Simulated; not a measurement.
The numbers below are computed, except where a source is named.
No I, configuration [Rn] 5f14 7s2. Level of theory: scalar-relativistic Kohn-Sham, PBEsol, spin-polarised, spherical densities, finite nucleus; Fermi nuclear charge, rms radius 5.9 fm (estimated from 0.836 A^(1/3) + 0.57 fm); hard spherical wall at 3 bohr (a radial shooting solver on a logarithmic mesh with Libxc functionals).

Normalised radial functions P(r) = r R(r), r in bohr:

```
   r/bohr * 6d (the largest magnitude, 0.853, reaches the edge; | marks zero)
 0.001971                             *
 0.002987                             *
 0.004528                             *
  0.00681                             *
  0.01032                             *
  0.01565                             |*
  0.02372                             |*
  0.03596                             |  *
  0.05451                             |    *
  0.08263                             |     *
   0.1243                             | *
   0.1884                      *      |
   0.2855                       *     |
   0.4328                             |       *
   0.6561                             |           *
   0.9946                     *       |
    1.508  *                          |
    2.267     *                       |
```

6d (empty): eigenvalue 24.440 eV, 3 radial nodes at r = 0.135, 0.351, 0.872 bohr, <r> = 1.77 bohr, 90 % of the charge inside 2.37 bohr.

Cost: the calculation behind this needed 0.31 s of wall time on one thread of Arm Neoverse V2. The host was shared with other jobs, which can slow a run.
